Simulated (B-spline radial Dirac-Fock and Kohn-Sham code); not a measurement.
## Auger decay of the M1 hole in Pa³⁺

System: protactinium as Pa³⁺ in the configuration [Rn] 5f2, inside a Watson sphere of charge -3 and radius 3 Å (a model of the Madelung potential; inside it an electron's potential energy is raised by 14.4 eV).

Calculated with a radial atomic solver, using independent-particle rates on relativistic LDA orbitals of the hole state (multipoles up to L = 3, Coulomb Auger matrix elements, transition energies from Dirac-Fock). Kinetic energies are configuration averages from the vacuum level; the two-hole energies are estimated from single-hole states.

```
transition  kinetic energy (eV)  width (meV)  share (%)
   M1-M2O1                 6.83          294        1.5
   M1-M2O2                72.63          314        1.6
   M1-M3N3                120.3          889        4.6
   M1-M2O3                124.1          381        2.0
   M1-M2O5                231.7          271        1.4
   M1-M4N1                304.9          527        2.7
   M1-M3N5                420.0          525        2.7
   M1-M5N1                472.3          722        3.7
   M1-M3N6                762.7         4160       21.4
   M1-M3N7                774.0         5050       25.9
   M1-M5N3                856.1          238        1.2
   M1-M3O2                902.5          238        1.2
   M1-M5N4               1115.0          259        1.3
   M1-M5N5               1157.4          351        1.8
   M1-M5N6               1499.8          239        1.2
   M1-M5N7               1511.9          360        1.8
```

Coster-Kronig rates are the weakest part of this model and often come out 1.5 to 2.5 times too large. The listed channels hold 76 % of the non-radiative rate. Summed by principal shells, of 19.5 eV in all: MMN 75.3 %, MMO 14.7 %, MNN 6.3 %, MMP 1.8 %, MNO 1.6 %.
